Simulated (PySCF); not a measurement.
# A survey of ¹⁷O NMR shifts

PySCF 2.14 calculation with coordinates at the GFN2-xTB level and σ from GIAO-PBE0/pcSseg-1; non-relativistic, rapidly exchanging positions averaged, isolated molecule, a single conformation.

Shieldings were converted by a linear fit to measured shifts: ¹⁷O: δ = 266.70 − 0.911σ (rms 10.7 ppm, 155 shifts, 12.2 ppm with the 3 outliers that the fit left out vs liquid water, solution or neat liquid). Occasional misses reach two or three times the rms, and more in compound classes unlike the fitted ones.

Give the ¹⁷O shifts of `O=C(CO[SiH3])n1cccc1`, `CCO/C=C/[Si@@H](C#N)C=O`, `C/C=C(\C#N)O[SiH2]C(C)=O`, `C=NC1=CCO[SiH2]C(=O)C1`, `C=NC1=CCOC(=O)[SiH2]C1`, `CC#C[C@@]([SiH3])(C#N)C=O`, `N#CC[C@H]1C[SiH2]CC(=O)O1`.

## Answers


```json
{"compound": "[O:1]=[C:2]([CH2:3][O:4][SiH3:5])[n:6]1[cH:7][cH:8][cH:9][cH:10]1", "environment": "O1: amide-type carbonyl oxygen", "δ (ppm)": "410.9"}
{"compound": "[O:1]=[C:2]([CH2:3][O:4][SiH3:5])[n:6]1[cH:7][cH:8][cH:9][cH:10]1", "environment": "O4: oxygen bonded to C, Si", "δ (ppm)": "-29.9"}
{"compound": "[CH3:1][CH2:2][O:3]/[CH:4]=[CH:5]/[Si@@H:6]([C:7]#[N:8])[CH:9]=[O:10]", "environment": "O10: carbonyl oxygen", "δ (ppm)": "809.2"}
{"compound": "[CH3:1][CH2:2][O:3]/[CH:4]=[CH:5]/[Si@@H:6]([C:7]#[N:8])[CH:9]=[O:10]", "environment": "O3: ether oxygen", "δ (ppm)": "126.4"}
{"compound": "[CH3:1]/[CH:2]=[C:3](\\[C:4]#[N:5])[O:6][SiH2:7][C:8]([CH3:9])=[O:10]", "environment": "O10: carbonyl oxygen", "δ (ppm)": "744.0"}
{"compound": "[CH3:1]/[CH:2]=[C:3](\\[C:4]#[N:5])[O:6][SiH2:7][C:8]([CH3:9])=[O:10]", "environment": "O6: oxygen bonded to C, Si", "δ (ppm)": "47.3"}
{"compound": "[CH2:1]=[N:2][C:3]1=[CH:4][CH2:5][O:6][SiH2:7][C:8](=[O:9])[CH2:10]1", "environment": "O9: carbonyl oxygen", "δ (ppm)": "714.4"}
{"compound": "[CH2:1]=[N:2][C:3]1=[CH:4][CH2:5][O:6][SiH2:7][C:8](=[O:9])[CH2:10]1", "environment": "O6: oxygen bonded to C, Si, in a 7-membered ring", "δ (ppm)": "-5.4"}
{"compound": "[CH2:1]=[N:2][C:3]1=[CH:4][CH2:5][O:6][C:7](=[O:8])[SiH2:9][CH2:10]1", "environment": "O8: ester carbonyl oxygen", "δ (ppm)": "482.0"}
{"compound": "[CH2:1]=[N:2][C:3]1=[CH:4][CH2:5][O:6][C:7](=[O:8])[SiH2:9][CH2:10]1", "environment": "O6: ester alkoxy oxygen", "δ (ppm)": "205.8"}
{"compound": "CC#C[C@@]([SiH3])(C#N)C=O", "environment": "aldehyde oxygen", "δ (ppm)": "596.2"}
{"compound": "[N:1]#[C:2][CH2:3][C@H:4]1[CH2:5][SiH2:6][CH2:7][C:8](=[O:9])[O:10]1", "environment": "O9: ester carbonyl oxygen", "δ (ppm)": "392.2"}
{"compound": "[N:1]#[C:2][CH2:3][C@H:4]1[CH2:5][SiH2:6][CH2:7][C:8](=[O:9])[O:10]1", "environment": "O10: ester alkoxy oxygen", "δ (ppm)": "175.9"}
```

Time and hardware: 7 timed runs behind this (PBE0/pcSseg-1 NMR shielding; inputs of 16 to 19 atoms) took 36 s to 2 min of wall time each (median 57 s), on one thread of various Arm Neoverse and Intel Xeon processors. The hosts were shared, so the times are rough.
